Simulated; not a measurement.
Total energies of ScCl phthalocyanine (C32H16ClN8Sc) from the program at r2SCAN0-D4/def2-SVP, gas phase (1 Eh = 27.2114 eV = 2625.5 kJ/mol). The reference geometry is relaxed at r2SCAN-D4/def2-SVP.

```
                 state   geometry  energy (Eh)
      charge 0 singlet  reference  -2885.72755
      charge 1 doublet  reference  -2885.48908
     charge -1 doublet  reference  -2885.81497
 free C atom (triplet)          –    -37.78832
 free N atom (quartet)          –    -54.51598
 free H atom (doublet)          –     -0.49923
free Sc atom (doublet)          –   -760.46461
free Cl atom (doublet)          –   -459.96005
```

Single mean-field runs in def2-SVP are fitted with def2-universal-jkfit.

Question: Work out the vertical ionisation energy to the doublet.

Answer: E(charge 1 doublet) − E(charge 0 singlet) = -2885.48908 − (-2885.72755) = 0.23847 Eh = 6.49 eV. For comparison, −ε of the highest occupied level is 5.61 eV at this level, 0.88 eV less.

Question: Work out the vertical electron affinity, to the doublet.

Answer: E(charge 0 singlet) − E(charge -1 doublet) = -2885.72755 − (-2885.81497) = 0.08742 Eh = 2.38 eV. The basis lacks diffuse functions, which makes affinities too small.

Question: Give the fundamental gap IE − EA, the Mulliken electronegativity (IE + EA)/2 and the hardness (IE − EA)/2.

Answer: From the values in Eh: IE − EA = 0.23847 − 0.08742 = 0.15105 Eh = 4.11 eV; (IE + EA)/2 = 4.43 eV; (IE − EA)/2 = 2.06 eV. The HOMO–LUMO gap of the same run is 2.35 eV, 1.76 eV smaller than the fundamental gap.

Question: What is the binding energy per atom against free atoms?

Answer: Atoms: 32 × (-37.78832) + 8 × (-54.51598) + 16 × (-0.49923) + 1 × (-760.46461) + 1 × (-459.96005) = -2873.76642 Eh. Binding: -2873.76642 − (-2885.72755) = 11.96113 Eh = 325.48 eV, or 5.61 eV for each of 58 atoms (no zero-point energy, no counterpoise term).

The restricted singlet is unstable towards broken spin symmetry in Hartree–Fock (as tested in another run); at r2SCAN0-D4/def2-SVP this wasn't settled. At r2SCAN0-D4/def2-SVP the charge -1 doublet is spin-contaminated (final ⟨S²⟩ up to 0.83, 0.75 for a pure state).

Run times: 3 timed runs behind this (r2SCAN0-D4/def2-SVP single point; inputs of 58 atoms) took 16 to 36 s of wall time each, on one NVIDIA H100 GPU, with 4 threads of AMD EPYC 7R13. Launch command: `dft run in.yaml --threads 4 --pin off --events-out ev --progress --plain --max-ram 66560MiB --backend cuda --devices 0, --max-vram 37GiB`. The hosts and some GPUs were shared, so the times are rough. The program was a development build.
